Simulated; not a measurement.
Q: The uranium ion U13+ is in [Xe] 4f14 5d10 6s1. All-electron calculation, Dirac Kohn-Sham, relativistic LDA (MacDonald-Vosko exchange, VWN5 correlation), spin-unpolarised, spherical densities, finite nucleus; Fermi nuclear charge, rms radius of each element as measured or else 0.836 A^(1/3) + 0.57 fm. Program: a radial shooting solver on a logarithmic mesh with Libxc functionals. Sub-shells are occupied by j as written (lower j first in brackets). One electron is removed from 5d3/2, 5d5/2, 6s1/2, 5p3/2 in turn, with full relaxation. Which removal costs least, and what does each cost?

A: 6s1/2 231.49 eV; 5d5/2 303.37 eV; 5d3/2 312.46 eV; 5p3/2 404.90 eV. The 6s1/2 electron leaves first.

Time and hardware: 5 timed runs behind this took 0.17 s of wall time each, on one thread (processor not recorded).
